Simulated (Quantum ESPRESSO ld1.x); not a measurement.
U LXXV, 18 electrons, occupied as [Ar] (the NIST ground configuration).

Method: scalar-relativistic Kohn-Sham, LDA (Slater exchange, Perdew-Zunger correlation), spin-polarised, spherical densities, point nucleus; computed with ld1.x of Quantum ESPRESSO 7.5.

Energy parts (eV):
| part | energy |
|---|---|
| total | -579101.1 |
| kinetic | 709808.5 |
| electron-nucleus | -1336041.9 |
| Hartree | 53174.3 |
| exchange-correlation | -6042.1 |

Orbitals (lengths in bohr, moments of r in powers of bohr; r(90%) holds 90 % of the orbital's charge):
orbital,occ.,eigenvalue (eV),<1/r>,<r^2>,r(90%)
1s,2,-122438,123.0,0.0002614,0.0253
2s,2,-27943.6,29.18,0.003847,0.0887
2p,6,-24286.4,24.33,0.003421,0.0863
3s,2,-10965.9,11.45,0.02232,0.204
3p,6,-9918.06,10.08,0.02313,0.210

The highest occupied level is 3p at -9918.1 eV. For comparison, the ionisation energy in NIST's Atomic Spectra Database is 9720 eV (theoretical). In exact Kohn-Sham theory the highest level is minus the ionisation energy; the functional's error, spin-orbit coupling or QED terms that a run lacks, the filling of open shells and the uncertainty of a tabulated value can all part the two.

Beside tabulated values, note that scalar-relativistic runs lack spin-orbit coupling.

Cost: the run behind this took 0.63 s (wall time) on one thread (processor not recorded).
